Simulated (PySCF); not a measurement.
Two species compared at the same levels of theory.

First species: C4H8F2Si.
Atom-mapped SMILES: `[F:1][CH:2]([F:3])[CH2:4][C@H:5]1[CH2:6][SiH2:7]1` (hydrogens: H8 on C2; H9, H10 on C4; H11 on C5; H12, H13 on C6; H14, H15 on Si7)

Cartesian coordinates in Å at the GFN2-xTB level; atoms count from 1:
```xyz
15
C4H8F2Si angstrom
F      1.3873   -0.4839    1.8579
C      1.8842    0.0175    0.6972
F      3.0780   -0.6013    0.5077
C      0.9374   -0.2478   -0.4590
C     -0.3432    0.5363   -0.2971
C     -1.5581    0.0616   -1.1103
Si    -1.7764   -0.1153    0.7528
H      2.0863    1.0872    0.8615
H      1.4582    0.0250   -1.3824
H      0.7277   -1.3189   -0.4869
H     -0.1681    1.6068   -0.3409
H     -2.0831    0.8279   -1.6630
H     -1.3920   -0.8155   -1.7206
H     -2.5892    0.8701    1.4395
H     -1.6534   -1.4416    1.3217
```

Second species: C₅H₇N₃.
Cartesian coordinates in Å at the GFN2-xTB level; atoms count from 1:
```xyz
15
C5H7N3 angstrom
C     -3.102   -0.107   -0.670
C     -2.006   -0.672   -0.189
N     -0.748   -0.094   -0.301
C      0.437   -0.588    0.152
C      1.371    0.355   -0.209
C      2.839    0.381    0.009
N      0.709    1.351   -0.850
N     -0.534    1.081   -0.900
H     -3.052    0.841   -1.176
H     -4.061   -0.579   -0.568
H     -2.004   -1.623    0.326
H      0.519   -1.522    0.667
H      3.168   -0.545    0.473
H      3.353    0.512   -0.942
H      3.106    1.219    0.650
```

Levels: CAM-B3LYP/def2-SVPD for dipole moment, HOMO energy, LUMO energy, HOMO–LUMO gap, static isotropic polarisability and electronic spatial extent ⟨r²⟩ about the centre of nuclear charge; TDDFT CAM-B3LYP/def2-SVPD for lowest singlet excitation; TDA CAM-B3LYP/def2-SVPD for lowest triplet excitation (Tamm–Dancoff); GFN2-xTB for rotational constant A and rotational constant C. Geometries: GFN2-xTB. Each species is one conformer at its optimised geometry, gas phase, non-relativistic unless stated; the electronic structure was computed with PySCF and density fitting.

Dipoles, sizes and rotational constants follow the conformer. The torsions of the flexible species, by atom-mapped SMILES:
- `[F:1][CH:2]([F:3])[CH2:4][C@H:5]1[CH2:6][SiH2:7]1`: F1–C2–C4–C5 67°, C2–C4–C5–C6 -161°
- `[CH2:1]=[CH:2][n:3]1[cH:4][c:5]([CH3:6])[n:7][n:8]1`: C1–C2–N3–C4 180°

**Question.** Which of the two has the higher HOMO–LUMO gap, and by how much?

**Answer.** The first: 9.25 eV against 8.29 eV, a difference of 0.96 eV.

**Question.** Which of the two has the higher rotational constant A, and by how much?

**Answer.** The second: 7.631 GHz against 4.575 GHz, a difference of 3.056 GHz.

**Question.** Which of the two has the higher HOMO energy, and by how much?

**Answer.** The first: -8.27 eV against -8.32 eV, a difference of 0.05 eV.

**Question.** Which has the higher S1 energy?

**Answer.** The first: 6.38 eV against 5.13 eV, a difference of 1.25 eV.

**Question.** Which of the two has the higher rotational constant C, and by how much?

**Answer.** The second: 1.151 GHz against 0.999 GHz, a difference of 0.152 GHz.

**Question.** Which of the two has the higher static isotropic polarisability, and by how much?

**Answer.** The second: 81.3 au against 75.9 au, a difference of 5.4 au.

**Question.** Which of the two has the higher LUMO energy, and by how much?

**Answer.** The first: 0.98 eV against -0.03 eV, a difference of 1.01 eV.

**Question.** Which has the higher dipole moment?

**Answer.** The second: 4.02 D against 2.34 D, a difference of 1.68 D.

On the first: The dipole matches unit charges of opposite sign 0.49 Å apart (1 e·Å = 4.8032 D). The vertical singlet–triplet gap S1 − T1 is 1.39 eV (TDDFT singlet less Tamm–Dancoff triplet; S1: HOMO→LUMO+1, weight 0.46, beside HOMO→LUMO, weight 0.34; T1: HOMO→LUMO, weight 0.85).

On the second: S1 lies 3.16 eV below the HOMO–LUMO gap; its leading configuration is HOMO−1→LUMO, weight 0.91. The dipole equals about 13.4 × 10⁻³⁰ C·m (1 D = 3.33564 × 10⁻³⁰ C·m). GFN2-xTB frequencies show an imaginary mode (37i cm⁻¹), so this geometry is no minimum at that level.

Of two timed runs behind this (TDDFT CAM-B3LYP/def2-SVPD; inputs of 15 atoms), the shorter took 45 s of wall time and the longer 81 s, on one thread of Arm Neoverse N1 or Arm Neoverse V1. The hosts were shared, so the times are rough.
